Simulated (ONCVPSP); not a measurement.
**Logarithmic derivatives: U, ONCV**

- Element: U
- Generator: ONCVPSP 4.0.1
- Type: optimised norm-conserving Vanderbilt (ONCV)
- Functional: PBE
- Relativity: non-relativistic
- Frozen core: [Xe] 4f14 5d10
- Valence charge: 14
- Reference configuration: 5f3 6s2 6p6 6d1 7s2
- Partial waves: 6s+7s: rc 2.70 bohr, ncon 4, nbas 7, qcut 4.8 1/bohr, 2 projectors; 6p: rc 2.35 bohr, ncon 4, nbas 7, qcut 5.7 1/bohr, 1 projector; 6d: rc 2.85 bohr, ncon 3, nbas 6, qcut 3.1 1/bohr, 2 projectors, debl 3.1 Ha; 5f: rc 1.85 bohr, ncon 3, nbas 8, qcut 10.5 1/bohr, local
- Local potential: the f channel
- Core correction: Teter function fitted to the true core (icmod 2), fcfact 0.5

The phase is arctan(r·R′/R) of the radial function R(r), unwrapped; energies in Ha, scanned from -3 to 5 Ha. A pole is an energy at which the radial function vanishes at the test radius. The pseudo phase is shifted by a multiple of π to meet the all-electron one at the reference energy, and phase errors are pseudo minus all-electron; the curves can meet again beyond the range given. Levels narrower than the energy grid can be missing from the lists of poles.

```json
{"channel": "s", "radius (bohr)": "2.74", "reference energy (Ha)": "-0.13", "poles, all-electron": "-1.16, 2.56", "poles, pseudo": "-1.16, 2.46", "unbroken range about the reference energy with phases within 0.05 rad": "below 3.3", "phase error 1 Ha above the reference energy (rad)": "-0.002"}
{"channel": "p", "radius (bohr)": "2.39", "reference energy (Ha)": "-0.82", "poles, all-electron": "-0.18", "poles, pseudo": "-0.18, 4.47", "unbroken range about the reference energy with phases within 0.05 rad": "below 1.3", "phase error 1 Ha above the reference energy (rad)": "-0.002"}
{"channel": "d", "radius (bohr)": "2.89", "reference energy (Ha)": "-0.14", "poles, all-electron": "0.43, 3.81", "poles, pseudo": "0.43, 3.76, 4.17", "unbroken range about the reference energy with phases within 0.05 rad": "below 4.0", "phase error 1 Ha above the reference energy (rad)": "-0.001"}
{"channel": "f", "radius (bohr)": "1.88", "reference energy (Ha)": "-0.36", "poles, all-electron": "0.10", "poles, pseudo": "0.12", "unbroken range about the reference energy with phases within 0.05 rad": "below 0.9", "phase error 1 Ha above the reference energy (rad)": "+0.030"}
```

Note: ghosts flagged at negative energy: s at -200.2 eV, p at -83.3 eV; GHOST(+) flagged for d at 111.1 eV. A true bound ghost makes a file unfit for plane-wave use.

Phases in the d channel:

| E (Ha) | all-electron | pseudo |
| --- | --- | --- |
| -2.98 | 1.397 | 1.397 |
| -2.76 | 1.388 | 1.388 |
| -2.54 | 1.378 | 1.377 |
| -2.32 | 1.365 | 1.365 |
| -2.10 | 1.350 | 1.350 |
| -1.88 | 1.331 | 1.331 |
| -1.66 | 1.307 | 1.307 |
| -1.44 | 1.275 | 1.275 |
| -1.22 | 1.228 | 1.228 |
| -1.00 | 1.154 | 1.154 |
| -0.78 | 1.017 | 1.017 |
| -0.56 | 0.685 | 0.684 |
| -0.34 | -0.262 | -0.262 |
| -0.12 | -1.098 | -1.098 |
| 0.10 | -1.388 | -1.388 |
| 0.32 | -1.523 | -1.523 |
| 0.54 | -1.611 | -1.611 |
| 0.76 | -1.686 | -1.687 |
| 0.98 | -1.768 | -1.770 |
| 1.20 | -1.884 | -1.887 |
| 1.42 | -2.104 | -2.112 |
| 1.64 | -2.694 | -2.717 |
| 1.86 | -3.754 | -3.771 |
| 2.08 | -4.239 | -4.244 |
| 2.30 | -4.424 | -4.425 |
| 2.52 | -4.518 | -4.518 |
| 2.74 | -4.576 | -4.576 |
| 2.96 | -4.616 | -4.616 |
| 3.18 | -4.647 | -4.647 |
| 3.40 | -4.673 | -4.673 |
| 3.62 | -4.694 | -4.697 |
| 3.84 | -4.715 | -4.723 |
| 4.06 | -4.734 | -7.645 |
| 4.28 | -4.754 | -7.874 |
| 4.50 | -4.776 | -7.900 |
| 4.72 | -4.802 | -7.924 |
| 4.94 | -4.834 | -7.950 |

The phases are scanned on a grid, which can step over a narrow ghost, so a range of agreement may be shorter than given.

The ONCVPSP run behind this needed 5.5 s on one thread (processor not recorded).
